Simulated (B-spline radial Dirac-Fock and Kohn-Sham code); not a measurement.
**Form factor and incoherent scattering function of At¹⁰⁺**

System: At¹⁰⁺ in the configuration 1s2 2s2 2p6 3s2 3p6 3d10 4s2 4p6 4d10 4f14 5s2 5p6 5d7.

Input of the calculation (task.json; shells as n, l, electrons):

```json
{"items": [{
  "Z": 85,
  "q": 10,
  "cfg": [[1, 0, 2], [2, 0, 2], [2, 1, 6], [3, 0, 2], [3, 1, 6], [3, 2, 10], [4, 0, 2], [4, 1, 6], [4, 2, 10], [4, 3, 14], [5, 0, 2], [5, 1, 6], [5, 2, 7]],
  "A": 210,
  "rrms": 5.5391,
  "do": ["scatter"],
  "s": [0.0, 0.05, 0.06, 0.07, 0.09, 0.11, 0.13, 0.16, 0.2, 0.25, 0.3, 0.37, 0.46, 0.57, 0.7, 0.86, 1.06, 1.31, 1.61, 1.99, 2.45, 3.02, 3.72],
  "pz": [0, 0.1, 0.2, 0.3, 0.4, 0.5, 0.6, 0.8, 1.0, 1.2, 1.4, 1.6, 1.8, 2.0, 2.5, 3.0, 4.0, 5.0, 7.0, 10.0, 15.0, 20.0, 30.0, 40.0, 60.0, 100.0],
  "hv_scatter": [2000, 8047.8, 10000, 17479.3, 20000, 30000, 50000, 500000]
}]}
```

Command: `python xray_run.py task.json out`

Model: relativistic Hartree-Fock (Dirac-Fock) wave functions, averaged over the configuration. Program: a radial atomic solver. f₀ is the Fourier transform of the spherical electron density, S the Waller-Hartree incoherent function, and s = sin θ/λ.

| s (Å⁻¹) | f₀ | S |
| --- | --- | --- |
| 0 | 75.000 | 0.000 |
| 0.05 | 74.609 | 0.346 |
| 0.06 | 74.439 | 0.496 |
| 0.07 | 74.238 | 0.670 |
| 0.09 | 73.751 | 1.090 |
| 0.11 | 73.152 | 1.597 |
| 0.13 | 72.448 | 2.178 |
| 0.16 | 71.213 | 3.167 |
| 0.2 | 69.278 | 4.641 |
| 0.25 | 66.503 | 6.618 |
| 0.3 | 63.473 | 8.636 |
| 0.37 | 59.068 | 11.408 |
| 0.46 | 53.562 | 14.826 |
| 0.57 | 47.565 | 18.806 |
| 0.7 | 41.717 | 23.176 |
| 0.86 | 35.996 | 27.836 |
| 1.06 | 30.269 | 32.537 |
| 1.31 | 24.576 | 37.323 |
| 1.61 | 19.679 | 42.245 |
| 1.99 | 15.988 | 47.606 |
| 2.45 | 13.450 | 52.849 |
| 3.02 | 10.998 | 57.482 |
| 3.72 | 8.344 | 61.266 |

f₀ starts at the number of electrons, 75, and has fallen to half at s ≈ 0.82 Å⁻¹. The sum of ⟨r²⟩ over the electrons is 21.35 bohr².
